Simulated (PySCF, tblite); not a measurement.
Isomers of C3H7F3N2, one GFN2-xTB conformer each. Single-point energies are computed at PBE0/pcSseg-1 (PySCF, gas phase, no added dispersion term), electronic only.

Question: Rank them by PBE0/pcSseg-1 energy, lowest first (kJ/mol).
A. `[NH2:1][CH2:2][C@@H:3]([NH2:4])[C:5]([F:6])([F:7])[F:8]` with H–N1–C2–C3 -173° and 68°, N1–C2–C3–N4 56°, C2–C3–N4–H -54° and 64°
B. `[CH3:1][NH:2][NH:3][CH2:4][C:5]([F:6])([F:7])[F:8]` with C1–N2–N3–C4 -149°, N2–N3–C4–C5 72°

Answer: A (0.0), B (112.0).

As drawn, the higher has an N–N linkage, which the lower lacks. GFN2-xTB itself gives, in the same order: 0.0, 58.1. Both levels put the same isomer lowest.

Q: Which frontier levels, dipoles and rotational constants go with these structures?

A: 
| SMILES | HOMO (eV, PBE0/pcSseg-1) | LUMO (eV) | dipole (D) | A, B, C (MHz) |
| --- | --- | --- | --- | --- |
| NC[C@@H](N)C(F)(F)F | -7.16 | 1.05 | 3.58 | 3296, 1417, 1238 |
| CNNCC(F)(F)F | -6.83 | 0.97 | 3.99 | 3829, 1254, 1190 |

Q: What happens when harmonic zero-point energies from GFN2-xTB frequencies are added?

A: 
| SMILES | ZPE (kJ/mol) | electronic (kJ/mol) | with ZPE (kJ/mol) |
| --- | --- | --- | --- |
| NC[C@@H](N)C(F)(F)F | 292.2 | 0.0 | 0.0 |
| CNNCC(F)(F)F | 288.1 | 112.0 | 107.9 |

The zero-point energies span 4.1 kJ/mol. The order is unchanged.

Wall times with 15 atoms in the input, where recorded: PBE0/pcSseg-1 NMR shielding in PySCF (2 runs), 21 to 22 s each. They ran on one thread of Arm Neoverse V2 (where recorded). Each time covers all that its run computed. Some hosts were shared, so the times are rough.
